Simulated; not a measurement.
The numbers below are computed, except where a source is named.
At50+, 35 electrons, occupied as [Ar] 3d10 4s2 4p3 4d2 (not the ground configuration). Code: a radial shooting solver on a logarithmic mesh with Libxc functionals. Model: scalar-relativistic Kohn-Sham, PBE, spin-polarised, spherical densities, point nucleus; open shells are filled with parallel spins first (spin-orbit coupling, left out, can overturn this in heavy ions).

Local quantities along the radius. ELF = 1/(1 + alpha^2) is the electron localisation function; alpha = (tau - tau_W)/tau_unif compares the Pauli kinetic energy density with that of the uniform gas (summed over spins); -r V(r) is the screened charge that the Kohn-Sham potential of spin up presents (atomic units); s = |grad rho|/(2 (3 pi^2)^(1/3) rho^(4/3)) is the reduced gradient. tau is taken from the large components.

| r (bohr) | ELF | alpha | -r V(r) | s |
|---|---|---|---|---|
| 0.001071 | 1.000 | 0.02195 | 84.55 | 0.8942 |
| 0.001362 | 0.999 | 0.02417 | 84.40 | 0.8009 |
| 0.001731 | 0.999 | 0.02730 | 84.22 | 0.7301 |
| 0.0022 | 0.999 | 0.03182 | 83.99 | 0.6787 |
| 0.002797 | 0.999 | 0.03853 | 83.70 | 0.6445 |
| 0.003528 | 0.998 | 0.04846 | 83.35 | 0.6264 |
| 0.004485 | 0.996 | 0.06493 | 82.91 | 0.6226 |
| 0.005701 | 0.991 | 0.09310 | 82.36 | 0.6340 |
| 0.007247 | 0.980 | 0.1445 | 81.68 | 0.6602 |
| 0.00914 | 0.946 | 0.2399 | 80.88 | 0.6967 |
| 0.01162 | 0.840 | 0.4366 | 79.90 | 0.7333 |
| 0.01477 | 0.606 | 0.8058 | 78.71 | 0.7308 |
| 0.01878 | 0.379 | 1.280 | 77.30 | 0.6242 |
| 0.02387 | 0.343 | 1.384 | 75.66 | 0.4224 |
| 0.0301 | 0.498 | 1.005 | 73.87 | 0.2924 |
| 0.03827 | 0.697 | 0.6598 | 71.76 | 0.3038 |
| 0.04865 | 0.748 | 0.5808 | 69.37 | 0.4002 |
| 0.06185 | 0.596 | 0.8237 | 66.76 | 0.4932 |
| 0.07799 | 0.361 | 1.331 | 64.08 | 0.4312 |
| 0.09915 | 0.417 | 1.183 | 61.31 | 0.2358 |
| 0.126 | 0.686 | 0.6771 | 58.65 | 0.2611 |
| 0.1602 | 0.752 | 0.5735 | 56.21 | 0.4650 |
| 0.2037 | 0.479 | 1.042 | 54.17 | 0.7052 |
| 0.2569 | 0.275 | 1.622 | 52.77 | 0.5837 |
| 0.3266 | 0.648 | 0.7368 | 51.97 | 0.5254 |
| 0.4151 | 0.777 | 0.5357 | 51.27 | 1.078 |
| 0.5278 | 0.480 | 1.041 | 50.72 | 2.540 |
| 0.6656 | 0.055 | 4.160 | 50.56 | 7.112 |
| 0.8461 | 0.001 | 38.61 | 50.23 | 28.60 |
| 1.076 | 0.000 | 930.9 | 50.05 | 178.4 |

On this mesh the ELF has minima near r = 0.021, 0.088, 0.26 bohr, which separate the shells, and maxima near 0.049 (0.75), 0.14 (0.75), 0.42 (0.78).

Self-consistent cycle (total energy in hartree, residual of the potential): 1: -20901.31071, 1e+02; 2: -20970.37342, 9e+01; 3: -21021.25353, 1e+00; 4: -21021.51541, 8e-01; 5: -21021.43969, 1e-02; 6: -21021.44029, 5e-04; 7: -21021.44035, 1e-04; 8: -21021.44034, 5e-05; 9: -21021.44034, 2e-05; 10: -21021.44034, 1e-05; 11: -21021.44034, 2e-06; 12: -21021.44034, 2e-08; 13: -21021.44034, 1e-09.

Time and hardware: the calculation behind this took 0.22 s on one thread (processor not recorded).
